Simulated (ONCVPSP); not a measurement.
# Building the ONCV potential for polonium (LDA (Perdew-Wang 92), scalar-relativistic).

The input file (ONCVPSP 4.0.1):

```
# ATOM AND REFERENCE CONFIGURATION
# atsym  z   nc   nv     iexc    psfile
  Po 84.00   13    2  -001012      upf
#
#   n    l    f
    1    0    2.00
    2    0    2.00
    2    1    6.00
    3    0    2.00
    3    1    6.00
    3    2   10.00
    4    0    2.00
    4    1    6.00
    4    2   10.00
    4    3   14.00
    5    0    2.00
    5    1    6.00
    5    2   10.00
    6    0    2.00
    6    1    2.00
#
# PSEUDOPOTENTIAL AND OPTIMIZATION
# lmax
    1
#
#   l,   rc,      ep,       ncon, nbas, qcut
    0    1.70    0.00    3    8    3.60
    1    1.90    0.00    3    6    5.10
#
# LOCAL POTENTIAL
# lloc, lpopt,  rc(5),   dvloc0
    4    5    1.35    3.00
#
# VANDERBILT-KLEINMAN-BYLANDER PROJECTORs
# l, nproj, debl
    0    3    1.40
    1    1    1.90
#
# MODEL CORE CHARGE
# icmod, fcfact, rcfact
    3    4.50    1.25
#
# LOG DERIVATIVE ANALYSIS
# epsh1, epsh2, depsh
   -3.00    5.00    0.02
#
# OUTPUT GRID
# rlmax, drl
    6.00    0.01
#
# TEST CONFIGURATIONS
# ncnf
    4
# nvcnf
#   n    l    f
    2
    6    0    2.00
    6    1    4.00
#
    2
    6    0    2.00
    6    1    3.00
#
    2
    6    0    2.00
    6    1    1.00
#
    2
    6    0    1.00
    6    1    5.00
#
```

Command:

```bash
oncvpsp.x < Po.dat > Po.out
```

The program printed (shortened: citation, most of the input echo, consistency checks and plot data are left out):

```
[... start of the log left out ...]
    4    0    2.00    -3.5549288E+01
    4    1    6.00    -2.7082645E+01
    4    2   10.00    -1.7539536E+01
    4    3   14.00    -7.0557211E+00
    5    0    2.00    -7.0035999E+00
    5    1    6.00    -4.5826587E+00
    5    2   10.00    -1.8975665E+00
    6    0    2.00    -1.2624344E+00
    6    1    2.00    -7.8933412E-01

Reference configufation results
  iterations    22
  all-electron total energy (Ha)   -2.21800218D+04

Begin loop to  construct optimized pseudo wave functions
and semi-local pseudopoentials for all angular momenta

   Wellstate for l =  0  n =  8
     eigenvalue =   0.1376
     asymptotic potential =   0.6376
     half-point radius =  6.7020

   Wellstate for l =  0  n =  8
     eigenvalue =   1.5376
     asymptotic potential =   2.0376
     half-point radius =  3.3477

Calculating optimized projector #   1

 for l=   0

    Fraction of norm inside rc  0.347330
    Optimizing pswf for qcut=   3.60 a_B^-1,  ecut=   6.47 Ha
    Residual kinetic energy error=  4.08D-03 Ha
 ERROR pspot:  first pseudo wave function has node,          program will stop
 ERROR pspot: try changing psp parameters for this l
```

The run stopped because the optimised pseudo-wave of the first projector has a node, so the radial equation cannot be inverted for a potential.

The run took about 0.51 s on one core of a shared server CPU.
